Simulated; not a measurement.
Mulliken charges of `[CH3][Ge]([OH])([F])[F]` from r2SCAN/def2-TZVPP (PBE0-D4/def2-TZVP geometry).

```tsv
atom	x (Å)	y (Å)	z (Å)	charge (e)
C1	-1.292	-0.310	-0.205	-0.298
Ge2	0.542	0.224	-0.137	0.951
O3	1.321	-0.255	1.352	-0.430
F4	1.456	-0.410	-1.457	-0.368
F5	0.734	1.930	-0.325	-0.368
H6	-1.833	0.148	0.623	0.102
H7	-1.356	-1.395	-0.126	0.102
H8	-1.727	0.015	-1.149	0.102
H9	2.244	0.008	1.406	0.205
```

Problem. By hand: the dipole of these point charges (1 e Å = 4.8032 D).

Solution. Σ q r = (-0.515, -0.268, 0.227) e Å, of length 0.623 e Å = 2.99 D.

Problem. How does the dipole of the full density compare? (Estimate.)

Solution. The calculation gave: (-0.316, -0.183, 0.179) e Å, 1.95 D; the point charges give 1.53 times that, at 5° from its direction.

Point charges leave out the atoms' own dipoles, such as those of lone pairs, and Mulliken's split depends on the basis, so the two needn't agree.

Wall times of runs on this molecule (9 atoms): PBE0-D4/def2-TZVPP single point, 2.6 s; PBE0-D4/def2-TZVP relaxation, 28 s; PBE0-D4/def2-TZVP vibrational analysis, 1.7 min. They ran on 4 threads (processor not recorded). The program was a development build.
